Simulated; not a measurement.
Input (MP2/def2-TZVP):

Input:
```yaml
crystal:
  periodic: [false, false, false]
  atoms:
    - {symbol: Tl, position_ang: [-0.00000000, -0.00000000, -1.13760339]}
    - {symbol: I, position_ang: [0.00000000, 0.00000000, 1.73860141]}
basis:
  gaussian:
    orbitals: def2-TZVP
magnetization: {spin_polarized: false}
correlation: {method: mp2, electrons: outside_noble_gas}
relax: {f_tol: 0.003, max_steps: 100}
```

Output:

```
Functional definition: HF
these checks for a lower state are left out or cut short: cluster_reference
integrals: 0.06 GiB planned
1020 factors; integrals over basis functions are off by at most 4.1e-4 eV
mean field: 0.28 GiB planned
mean field evaluation 1: about -12741.4125 eV, gradient 1.2e1 eV
mean field evaluation 2: about -12741.4201 eV, gradient 1.2e1 eV
mean field evaluation 4: about -12742.1638 eV, gradient 1.3e0 eV
mean field evaluation 8: about -12742.1764 eV, gradient 3.1e-4 eV
mean field -12742.17637911 eV, -468.2663449748 hartree, gradient 1.6e-6 eV, S^2 0.000000; 0 other end points of the search recorded, 0 dependent functions left out
18 core orbitals not correlated
reference -12742.17637911 eV, -468.2663449748 hartree; 5, 5 occupied and 77, 77 virtual orbitals, 1020 factors
densities: 0.22 GiB planned
second order -4.75166141 eV of doubles, -0.00000000 eV of singles
the calculation of the forces begins
mean field evaluation 16: about -12742.1764 eV, gradient 1.6e-6 eV
relax step   1: F+E_penalty+E_count = -12746.92804052 eV  Δ(F+E_penalty+E_count) = +0.000e0 eV  max|allowed force component| = 2.377e-2 eV/Å  Δτ_max = 0.0000 Å  (55 SCF iters, accepted)
these checks for a lower state are left out or cut short: starts, cluster_reference, orbital_swaps, neighbouring_geometries, increment
integrals: 0.06 GiB planned
1020 factors; integrals over basis functions are off by at most 4.1e-4 eV
mean field: 0.28 GiB planned
mean field -12742.17682456 eV, -468.2663613450 hartree, gradient 3.8e-6 eV, S^2 0.000000; 0 other end points of the search recorded, 0 dependent functions left out
18 core orbitals not correlated
reference -12742.17682456 eV, -468.2663613450 hartree; 5, 5 occupied and 77, 77 virtual orbitals, 1020 factors
densities: 0.22 GiB planned
second order -4.75126182 eV of doubles, -0.00000000 eV of singles
the calculation of the forces begins
relax step   2: F+E_penalty+E_count = -12746.92808638 eV  Δ(F+E_penalty+E_count) = -4.586e-5 eV  max|allowed force component| = 2.655e-3 eV/Å  Δτ_max = 0.0017 Å  (38 SCF iters, accepted)
these checks for a lower state are left out or cut short: cluster_reference
integrals: 0.06 GiB planned
1020 factors; integrals over basis functions are off by at most 4.1e-4 eV
mean field: 0.28 GiB planned
mean field evaluation 32: about -12742.1736 eV, gradient 4.8e-1 eV
mean field -12742.17682456 eV, -468.2663613450 hartree, gradient 3.8e-6 eV, S^2 0.000000; 1 other end points of the search recorded, 0 dependent functions left out
18 core orbitals not correlated
reference -12742.17682456 eV, -468.2663613450 hartree; 5, 5 occupied and 77, 77 virtual orbitals, 1020 factors
densities: 0.22 GiB planned
second order -4.75126182 eV of doubles, -0.00000000 eV of singles
the calculation of the forces begins
Total energy: -12746.92808638 eV, -468.4409669963 hartree
Atom 0 at     0.000000     0.000000    -1.139342 Å, force    -0.000000     0.000000    -0.002655 eV/Å
Atom 1 at    -0.000000    -0.000000     1.740340 Å, force     0.000000    -0.000000     0.002655 eV/Å
Dipole moment:    -0.000000    -0.000000    -1.022908 e Å
Checks for a lower state left out: cluster_reference
```
